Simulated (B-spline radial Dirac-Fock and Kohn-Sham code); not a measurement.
These are calculated numbers from a radial B-spline solver; the model is multi-electron Dirac-Fock with separately optimised hole states, Breit and Lamb-shift corrections added in first order. The model has no electron correlation.

Q: An atom or ion in its tabulated ground configuration has these computed binding energies (the last is its least bound level). Which is it?

```tsv
level	binding energy (eV)
L1	4279.2
L2	3992.7
L3	3819.3
M2	1047.9
M3	1015.7
M4	817.3
N1	469.2
```

A: Ag¹⁷⁺: Z = 47 with 30 electrons, [Ar] 3d10 4s2.

Q: Identify the element and charge state from the binding energies below (tabulated ground configuration; the least bound level is included).

```
level  binding energy (eV)
   L1              37214.6
   L2              36222.4
   M1              13480.2
   M2              13037.7
   M4              10519.7
   M5              10169.1
   N1               6654.5
```

A: Db⁷⁵⁺: Z = 105 with 30 electrons, [Ar] 3d10 4s2.

Q: An atom or ion in its tabulated ground configuration has these computed binding energies (the last is its least bound level). Which is it?

| level | binding energy (eV) |
| --- | --- |
| 2s | 21266.5 |
| 2p3/2 | 17088.6 |
| 3s | 5956.1 |
| 3p3/2 | 4816.4 |
| 4s | 2072.4 |
| 4d5/2 | 1411.4 |
| 5s | 941.3 |

A: Th²⁸⁺: Z = 90 with 62 electrons, [Kr] 4d10 4f14 5s2.

Q: An atom or ion in its tabulated ground configuration has these computed binding energies (the last is its least bound level). Which is it?

| level | binding energy (eV) |
| --- | --- |
| 1s | 24601.8 |
| 2s | 3863.1 |
| 2p1/2 | 3584.1 |
| 3s | 916.8 |
| 3p1/2 | 806.3 |
| 3d5/2 | 578.3 |
| 4p | 263.2 |

A: Pd¹¹⁺: Z = 46 with 35 electrons, [Ar] 3d10 4s2 4p5. The hydrogen-like estimate √(E/Ry) = 42.5 for the K level lies 3.5 below Z (screening lowers it, relativity raises it); the outermost level, at 263.2 eV, fixes the charge.

Q: An atom or ion in its tabulated ground configuration has these computed binding energies (the last is its least bound level). Which is it?

```csv
level,binding energy (eV)
1s,109893.8
2p3/2,16548.9
3s,5437.0
3p3/2,4299.1
4p1/2,1419.4
4p3/2,1215.0
5d,314.2
```

A: Th¹⁴⁺: Z = 90 with 76 electrons, [Xe] 4f14 5d8. The hydrogen-like estimate √(E/Ry) = 89.9 for the K level lies 0.1 below Z (screening lowers it, relativity raises it); the outermost level, at 314.2 eV, fixes the charge.
